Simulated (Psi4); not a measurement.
Psi4 was given this input:
```
memory 2 GB

molecule {
0 1
  Ge   -0.03523040   -0.12564572    0.78646939
  Cl   -1.20718567   -1.18268507   -0.69654550
  Si    1.21889905    1.35175608   -0.72728274
  H     2.61276185    1.51452975   -0.27853377
  H     0.66550002    2.71781292   -0.72310998
  H     1.30668049    0.96938116   -2.14214485
}

set basis def2-svpd

energy('b3lyp')
print_variables()
```

### Question
Estimate the number of basis functions that B3LYP/def2-SVPD (Psi4) returns for this input.

### Answer
113

### Question
Predict the nuclear repulsion energy from B3LYP/def2-SVPD.

### Answer
302.7549 Eh

### Question
Estimate the total energy that B3LYP/def2-SVPD returns for this input.

### Answer
-2828.1075 Eh

### Question
Estimate the dipole moment that B3LYP/def2-SVPD returns for this input.

### Answer
1.39 D

### Question
Roughly what does it cost on one core?

### Answer
around 12 core-seconds (rough).
